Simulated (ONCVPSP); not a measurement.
**Pa (Z = 91): one change to an ONCV potential, before and after**

ONCVPSP 4.0.1 input, shortened (lines: element, Z, core and valence counts, functional; n l f; lmax; l rc ep ncon nbas qcut; lloc lpopt rc5 dvloc0; l nproj debl; icmod fcfact rcfact), LDA (Perdew-Wang 92), fully relativistic:

```
  Pa 91.00   14    5  -001012      upf
    1    0    2.00
    2    0    2.00
    2    1    6.00
    3    0    2.00
    3    1    6.00
    3    2   10.00
    4    0    2.00
    4    1    6.00
    4    2   10.00
    4    3   14.00
    5    0    2.00
    5    1    6.00
    5    2   10.00
    6    0    2.00
    5    3    2.00
    6    1    6.00
    6    2    1.00
    7    0    1.75
    7    1    0.25
    3
    0    3.35    0.00    3    6    1.70
    1    2.45    0.00    4    7    5.00
    2    3.40    0.00    4    9    5.60
    3    1.25    0.00    4    8    9.40
    4    5    0.80    2.00
    0    1    0.70
    1    2    2.80
    2    3    1.30
    3    2    3.40
    1    0.45    0.00
```

Open shells are filled in proportion to 2j + 1.

All-electron outer shells of the reference configuration (LDA (PZ), scalar-relativistic, ld1.x):

```csv
shell,level (eV),outermost node (bohr),outermost maximum (bohr)
5d,-93.49,0.43,0.82
6s,-46.25,0.80,1.39
6p,-22.87,0.91,1.65
7s,-4.55,1.79,3.50
5f,-2.84,0.45,1.11
6d,-2.78,1.10,2.46
7p,-1.42,2.26,5.02
```

Change: scalar-relativistic.

Cutoffs: the cutoffs (Ha) at which the residual kinetic energy of the hardest occupied pseudo-wave falls to 1 and 0.1 mHa per electron; they do not see the model core or the augmentation charge, which bear on the density cutoff. Errors are all-electron minus pseudo energies relative to the spin-unpolarised reference configuration.

**Question.** What does the change do?

**Answer.** The potential gets neither clearly harder nor softer (59 Ha and 161 Ha → 55 Ha and 160 Ha); both files keep a bound ghost (d, f, p, s); of the 4 tests that both files solve, the error grows in 2 and shrinks in 1 by more than 15 % and 0.3 meV (median size 8.4 → 9.8 meV).

```tsv
quantity	base	changed
cutoff, loose	59 Ha	55 Ha
cutoff, tight	161 Ha	160 Ha
loose cutoff by channel	s 1.9 Ha, p 8.9 Ha, d 4.9 Ha, f 59 Ha	s 1.9 Ha, p 8.8 Ha, d 4.6 Ha, f 55 Ha
bound ghosts	s, p3/2, d5/2, p1/2, d3/2, f5/2	s, p, d, f
GHOST(+) flags under 300 eV	p3/2 at 116.4 eV	none
error for 5f2 6p6 6d1 7s2 7p0, meV [ΔE -0.76 → -0.77 eV]	-0.4	0.0
error for 5f2 6p6 6d1 7s1 7p0, meV [ΔE 6.04 → 6.03 eV]	-3.3	-6.7
error for 5f2 6p6 6d1 7s0 7p0, meV [ΔE 18.15 → 18.14 eV]	-13	-22
error for 5f2 6p6 6d0 7s2 7p1, meV [ΔE 0.84 → 0.89 eV]	-13	-13
s: phases at 3.39 bohr within 0.05 rad from the reference energy up to (Ha; the scan ends near 5)	1.6	1.7
rms error of d²Exc/dni dnj with the model core, mHa	2.17	0.94
```

 A true bound ghost makes a file unfit for plane-wave use even where its test errors are small: the radial tests pick states by their node count and pass the ghost by.

Of two timed runs behind this, the shorter took 6.2 s of wall time and the longer 9.7 s, on one thread (processor not recorded).
